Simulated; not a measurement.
Results of a calculation; reference values are marked as such.
Species: Ac+. Configuration: [Rn] 7s2. Code: a radial shooting solver on a logarithmic mesh with Libxc functionals. Model: scalar-relativistic Kohn-Sham, r2SCAN, spin-unpolarised, spherical densities, finite nucleus; meta-GGA in the generalised Kohn-Sham scheme; Fermi nuclear charge, rms radius 5.6697 fm.

Normalised radial functions P(r) = r R(r), r in bohr:

r,4f,5p,6s
0.001245,0.0000,0.0064,0.0659
0.001715,0.0000,0.0107,0.0797
0.002362,0.0000,0.0178,0.0944
0.003227,0.0000,0.0291,0.1078
0.004444,0.0000,0.0477,0.1179
0.00612,0.0000,0.0771,0.1193
0.008427,0.0002,0.1214,0.1055
0.01151,0.0005,0.1821,0.0701
0.01586,0.0016,0.2603,0.0070
0.02183,0.0048,0.3395,-0.0776
0.02983,0.0139,0.3805,-0.1551
0.04108,0.0390,0.3215,-0.1786
0.05657,0.1017,0.0996,-0.0905
0.0779,0.2419,-0.2550,0.1010
0.1064,0.5018,-0.5162,0.2499
0.1466,0.9136,-0.3608,0.1530
0.2018,1.3827,0.2718,-0.1883
0.2757,1.6775,0.7560,-0.3537
0.3797,1.5804,0.3611,0.0031
0.5229,1.1011,-0.7074,0.4882
0.7202,0.5402,-1.3354,0.3284
0.9839,0.1788,-1.0415,-0.4098
1.355,0.0336,-0.4269,-0.9326
1.866,0.0032,-0.0916,-0.7905
2.549,0.0001,-0.0098,-0.3686
3.51,0.0000,-0.0004,-0.0902
4.834,0.0000,0.0000,-0.0115
6.657,0.0000,0.0000,-0.0006
9.095,0.0000,0.0000,0.0000
12.53,0.0000,0.0000,0.0000

4f: eigenvalue -311.08 eV, 0 radial nodes, <r> = 0.379 bohr, 90 % of the charge inside 0.590 bohr. 5p: eigenvalue -185.99 eV, 3 radial nodes at r = 0.0623, 0.179, 0.426 bohr, <r> = 0.805 bohr, 90 % of the charge inside 1.15 bohr. 6s: eigenvalue -48.731 eV, 5 radial nodes at r = 0.0163, 0.0666, 0.171, 0.379, 0.837 bohr, <r> = 1.60 bohr, 90 % of the charge inside 2.28 bohr.

Run time: the calculation behind this took 0.14 s of wall time on one thread (processor not recorded).
